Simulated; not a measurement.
# Telling isomers of AlBrH4NSi apart by their spectra

These gas-phase data were calculated for one isomer of AlBrH4NSi at B3LYP-D3(BJ)/def2-SVP (harmonic, unscaled wavenumbers; equilibrium rotational constants with average atomic masses):

| Property | Result |
| --- | --- |
| rotational constants | 18.28, 0.7473, 0.7239 GHz |
| all wavenumbers above 1500 cm⁻¹ | 3525, 2225, 2211, 2201 |

Candidates:

(1) `[SiH2][NH][AlH][Br]`, a doublet
(2) `[SiH3][NH][Al][Br]`, a doublet

Question: Which candidate do the data belong to?

Answer: Candidate (2). No mode falls between 1700 and 2050 cm⁻¹, where the Al–H stretch of (1) would stand.

The same quantities for all candidates:

|  | rotational constants (GHz) | wavenumbers above 1500 cm⁻¹ | E above the lowest, B3LYP-D3(BJ)/def2-SVP (kcal/mol) |
| --- | --- | --- | --- |
| (1) | 16.7, 0.7739, 0.7421 | 3546, 2177, 2129, 2004 | 6.4 |
| (2) | 18.28, 0.7473, 0.7239 | 3525, 2225, 2211, 2201 | 0.0 |

Harmonic stretches to hydrogen usually lie a few per cent above observed fundamentals. Each candidate is one conformer. Open shells are spin-unrestricted. Programs: an electronic-structure code.

Cost: 4 timed runs behind this (inputs of 8 atoms) took 37 s to 2 min of wall time each, on 2 threads of Arm Neoverse V1. Launch command: `dft run input.yaml --threads 2 --pin off --max-ram 4350MiB --events-out events.jsonl --progress --plain --runs-dir runs`. The hosts were shared with other jobs. The program was a development build.
